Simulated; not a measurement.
Pm4+, 57 electrons, occupied as [Kr] 4d10 4f3 5s2 5p5 6p1 (not the ground configuration). Method: Dirac Kohn-Sham, PBEsol, spin-unpolarised, spherical densities, finite nucleus; open shells fill j = l - 1/2 first; Fermi nuclear charge, rms radius 4.962 fm; computed with a radial shooting solver on a logarithmic mesh with Libxc functionals.

Unscreened Slater integrals over Kohn-Sham orbitals (cm^-1). Large and small components are both included. Empty in this configuration: 4f7/2.

F0(6p1/2,6p1/2): 60896
F0(6p1/2,4f5/2): 79608
G2(6p1/2,4f5/2): 3794.7
F0(6p1/2,5p3/2): 74472
G2(6p1/2,5p3/2): 6252.1
F0(6p1/2,5p1/2): 74965
G0(6p1/2,5p1/2): 4443.2
F0(6p1/2,4f7/2): 79557
G4(6p1/2,4f7/2): 3574.5
F0(4f5/2,4f5/2): 235670
F2(4f5/2,4f5/2): 113270
F4(4f5/2,4f5/2): 71307
F0(4f5/2,5p3/2): 152610
F2(4f5/2,5p3/2): 54180
G2(4f5/2,5p3/2): 26565
G4(4f5/2,5p3/2): 21172
F0(4f5/2,5p1/2): 158090
G2(4f5/2,5p1/2): 30121
F0(4f5/2,4f7/2): 234740
F2(4f5/2,4f7/2): 112830
F4(4f5/2,4f7/2): 71025
G2(4f5/2,4f7/2): 112610
G4(4f5/2,4f7/2): 70896
G6(4f5/2,4f7/2): 51071
F0(5p3/2,5p3/2): 127790
F2(5p3/2,5p3/2): 69525
F0(5p3/2,5p1/2): 130500
G2(5p3/2,5p1/2): 70429
F0(5p3/2,4f7/2): 152380
F2(5p3/2,4f7/2): 54447
G2(5p3/2,4f7/2): 26960
G4(5p3/2,4f7/2): 21440
F0(5p1/2,5p1/2): 133480
F0(5p1/2,4f7/2): 157840
G4(5p1/2,4f7/2): 23951
F0(4f7/2,4f7/2): 233820
F2(4f7/2,4f7/2): 112390
F4(4f7/2,4f7/2): 70752
F6(4f7/2,4f7/2): 50965

Cost: the run behind this took 0.17 s of wall time on one thread (processor not recorded).
